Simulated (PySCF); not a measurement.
Another site gives an ion 66918.32 eV lower (`O[SiH2]Br`) at the level CAM-B3LYP-D3(BJ)/def2-TZVPD (PySCF).

```xyz
10

O     -1.0243     0.3317     1.6196
C     -0.5220    -0.7220     0.7802
Si     0.5086     0.0252    -0.6025
O      1.7383     0.9094     0.0354
H     -1.7253     0.7975     1.1547
H      0.1000    -1.3450     1.4246
H     -1.3337    -1.3608     0.4163
H      1.1263    -1.0035    -1.4628
H     -0.3986     0.8810    -1.4095
H      1.5308     1.4865     0.7745
```

Charge 0, multiplicity 1.

### Question
Give the Mulliken and meta-Löwdin atomic charges from PySCF with CAM-B3LYP-D3(BJ)/def2-TZVPD.

### Answer

```csv
atom,Mulliken (e),meta-Löwdin (e)
O1,-0.55,-0.55
C2,-0.33,-0.26
Si3,0.43,0.92
O4,-0.46,-0.76
H5,0.30,0.34
H6,0.21,0.13
H7,0.27,0.11
H8,-0.11,-0.12
H9,-0.09,-0.15
H10,0.32,0.35
```
